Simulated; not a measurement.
The numbers below are computed, except where a source is named.
Polarisability of the plutonium ion Pu+, [Rn] 5f6 7s1, at imaginary frequency. Level of theory: scalar-relativistic Kohn-Sham, PBE, spin-polarised, spherical densities, finite nucleus; open shells are filled with parallel spins first (spin-orbit coupling, left out, can overturn this in heavy ions); Fermi nuclear charge, rms radius 5.8948 fm (a radial shooting solver on a logarithmic mesh with Libxc functionals). Response by self-consistent Sternheimer equations with the Hartree and adiabatic LDA kernel, the relativistic mass of each level held fixed and spin-orbit coupling left out.

| w (hartree) | alpha1(iw) (bohr^3) |
|---|---|
| 0.00266 | 63.52 |
| 0.0143 | 63.03 |
| 0.0360 | 60.48 |
| 0.0697 | 53.71 |
| 0.118 | 42.61 |
| 0.186 | 30.59 |
| 0.280 | 21.09 |
| 0.413 | 14.73 |
| 0.605 | 10.49 |
| 0.892 | 7.340 |
| 1.35 | 4.798 |
| 2.12 | 2.793 |
| 3.59 | 1.375 |
| 6.94 | 0.5130 |
| 17.5 | 0.1145 |

Static values: alpha1 = 63.54 bohr^3 (9.416 angstrom^3; uncoupled 125.5).

The run behind this needed 5 s (wall time) on one thread (processor not recorded).
